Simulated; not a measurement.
`O[SiH2][CH2][GeH3]` + H–F → `F[SiH2][CH2][GeH3]` + H₂O  (ligand exchange at the Si–O bond)

Program: an electronic-structure code. Geometries: PBE0-D4/def2-TZVP. ΔE: electronic, gas phase. CBS: MP2 limit from def2 TZ/QZ plus the TZ coupled-cluster correction, frozen cores. This one scheme is used for every species. DFT in def2-TZVPP. B3LYP here is the variant with VWN-RPA as its local correlation; programs differ in this. HSE06 is defined as in plane-wave codes. For Ge outer-core shells are correlated without core-valence functions, which leaves a few kJ/mol of doubt a bond. Scalar relativity is left out up to krypton. One conformer a species, not always the lowest.

```tsv
level	ΔE (kJ/mol)	difference from CCSD(T)/CBS
LDA (SPW92)	-42.9	4.4
PBE-D4	-45.2	2.1
revPBE-D4	-42.6	4.7
BLYP-D4	-47.4	-0.1
r2SCAN-D4	-48.3	-1.0
B97M-V	-50.1	-2.8
PBE0-D4	-44.7	2.6
B3LYP-D4	-47.4	-0.1
HSE06-D4	-44.6	2.7
CAM-B3LYP-D4	-48.9	-1.6
ωB97M-V	-47.5	-0.2
B2PLYP	-49.4	-2.1
PBE-QIDH	-45.4	1.9
PBE	-48.1	-0.8
revPBE	-49.8	-2.5
BLYP	-53.3	-6.0
r2SCAN	-49.1	-1.8
PBE0	-47.2	0.1
B3LYP	-51.9	-4.6
r2SCANh	-48.6	-1.3
r2SCAN0	-47.9	-0.6
BHLYP	-51.8	-4.5
CAM-B3LYP	-51.5	-4.2
LC-ωPBE	-48.5	-1.2
RPA@PBE/def2-TZVPP	-46.4	0.9
HF/def2-SVP	-50.2	-2.9
MP2/def2-SVP	-44.5	2.8
CCSD/def2-SVP	-46.6	0.7
CCSD(T)/def2-SVP	-45.7	1.6
HF/def2-TZVPP	-53.5	-6.2
MP2/def2-TZVPP	-43.9	3.4
SCS-MP2/def2-TZVPP	-46.5	0.8
CCSD/def2-TZVPP	-46.7	0.6
CCSD(T)/def2-TZVPP	-45.4	1.9
HF/def2-QZVPP	-55.3	-8.0
MP2/def2-QZVPP	-45.6	1.7
SCS-MP2/def2-QZVPP	-48.1	-0.8
HF/CBS(def2)	-55.5	-8.2
MP2/CBS(def2)	-45.8	1.5
CCSD/CBS(def2)	-48.6	-1.3
CCSD(T)/CBS	-47.3	0
```

Largest T1 diagnostic among the species: 0.011.

The D4 term adds +4.6 kJ/mol with B3LYP and +2.5 kJ/mol with PBE0; it sums over pairs of atoms, weighted by their polarisabilities, and B3LYP, whose exchange is more repulsive, gets the larger term. Leaving LDA and LC-ωPBE aside and taking each functional with its dispersion term where it has one, the values spread over 7.5 kJ/mol, from B97M-V to revPBE-D4. LDA lies +5.2 kJ/mol from PBE without D4.

CCSD(T)/CBS has its own doubt, a few kJ/mol and more with outer-core shells, so smaller differences from it don't rank the levels.

Wall times of runs on species here (2 to 12 atoms): revPBE-D4/def2-TZVPP single point (4 runs), 0.15 to 4 s each; PBE-D4/def2-TZVPP single point (4 runs), 0.2 to 4.9 s each; B3LYP-D4/def2-TZVPP single point (4 runs), 0.25 to 10 s each; B97M-V/def2-TZVPP single point (4 runs), 0.45 to 17 s each; PBE0-D4/def2-TZVP relaxation (4 runs), 0.76 to 78 s each; PBE0-D4/def2-TZVP vibrational analysis (4 runs), 0.8 s to 4.9 min each. They ran on 2 to 4 threads (processor not recorded). The program was a development build.
